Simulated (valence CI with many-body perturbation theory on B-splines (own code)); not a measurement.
**Level structure of At3+**

Method: configuration interaction combined with many-body perturbation theory (CI+MBPT): four valence electrons over a frozen Dirac-Fock core [Xe] 4f14 5d10, radial functions for each j: 11 s, 11 p, 9 d, 7 f, 5 g, 2 h, 1 i, with the one-electron correlation potential Σ1, the two-electron term Σ2, the three-electron term Σ3, Breit, model QED; selected CI, second order for the rest, scaled by the run's own slope (own B-spline code, finite nucleus).

No measured spectrum was set against this ion. As an estimate, levels hold to about 250 cm⁻¹ or 0.2 % of their energy and the worst to 1 %, as in measured heavy ions of charge 2 to 7; those with d or f electrons hold less well. Core correlation moves these levels by up to 15000 cm⁻¹, and in measured spectra 5 to 20 % of such shifts remained as error; rates that hang on mixing are uncertain with them. Among the levels kept, up to 280 cm⁻¹ of a level comes from second order outside the variational space, and about a tenth of that is noise between levels of different J, which matters for small intervals. The list stops below the first excitations out of the core.

Levels 46 to 61 of 61, with energies above the lowest level, (6s^2 6p1/2^2) J=0. "Leading %" is the weight of the configuration and term that name the level; weights of strongly mixed levels are sums over their largest components and can fall short. In the jj column 3d3/2^4 stands for four electrons in 3d with j = 3/2. Lifetimes count E1, E2, E3, M1 and M2 decay at the calculated energies, and are blank where another channel may lead or the interval is too uncertain; long ones can be off by a factor of two.

| No. | Configuration | Term | J | E (eV) | Leading % | Leading jj | g | Lifetime |
| --- | --- | --- | --- | --- | --- | --- | --- | --- |
| 46 | 5f 6s2 6p | 3D | 2 | 26.883 | 55 | 5f5/2 6s^2 6p3/2 (88 %) | 0.985 | 3.13 ns |
| 47 | 6s2 6p 7p | 3D | 3 | 27.123 | 88 | 6s^2 6p3/2 7p3/2 (88 %) | 1.327 | 1.11 ns |
| 48 | 5f 6s2 6p | 3D | 1 | 27.141 | 65 | 5f5/2 6s^2 6p3/2 (65 %) | 0.851 | 1.95 ns |
| 49 | 6s2 6p 7p | 3S | 1 | 27.204 | 37 | 6s^2 6p3/2 7p3/2 (62 %) | 1.224 | 1.31 ns |
| 50 | 6s2 6p 7p | 3P | 2 | 27.358 | 49 | 6s^2 6p3/2 7p3/2 (84 %) | 1.266 | 1.36 ns |
| 51 | 6s2 6p 8s | 3P° | 0 | 27.375 | 97 | 6s^2 6p1/2 8s (97 %) |  | 375 ps |
| 52 | 6s2 6p 8s | 3P° | 1 | 27.420 | 65 | 6s^2 6p1/2 8s (96 %) | 1.337 | 308 ps |
| 53 | 5f 6s2 6p | 1G | 4 | 27.461 | 74 | 5f5/2 6s^2 6p3/2 (56 %) | 1.027 | 5.52 ns |
| 54 | 6s2 6p 7d | 3F° | 2 | 27.557 | 72 | 6s^2 6p1/2 7d3/2 (96 %) | 0.763 | 679 ps |
| 55 | 5f 6s2 6p | 1D | 2 | 27.735 | 61 | 5f7/2 6s^2 6p3/2 (78 %) | 1.031 | 1.84 ns |
| 56 | 6s2 6p 7d | 3D° | 1 | 27.842 | 52 | 6s^2 6p1/2 7d3/2 (94 %) | 0.814 | 245 ps |
| 57 | 6s2 6p 7d | 3P° | 2 | 27.853 | 44 | 6s^2 6p1/2 7d5/2 (96 %) | 1.282 | 442 ps |
| 58 | 6s2 6p 7d | 3F° | 3 | 27.891 | 46 | 6s^2 6p1/2 7d5/2 (96 %) | 1.117 | 446 ps |
| 59 | 6s2 6p 7p | 1S | 0 | 28.042 | 68 | 6s^2 6p3/2 7p3/2 (90 %) |  | 1.40 ns |
| 60 | 6s 6p2 6d | 5F | 1 | 28.584 | 62 | 6s 6p1/2^2 6d3/2 (77 %) | 0.310 | 2.04 ns |
| 61 | 6s 6p2 6d | 5F | 2 | 28.780 | 40 | 6s 6p1/2^2 6d3/2 (68 %) | 1.210 | 1.17 ns |

Where two levels of one J and parity lie close, their mixing, g and order are uncertain.

The calculation behind this took 8.3 min (wall time) on one thread of Intel Xeon at 2.3 GHz. The host was shared, so the time is rough.
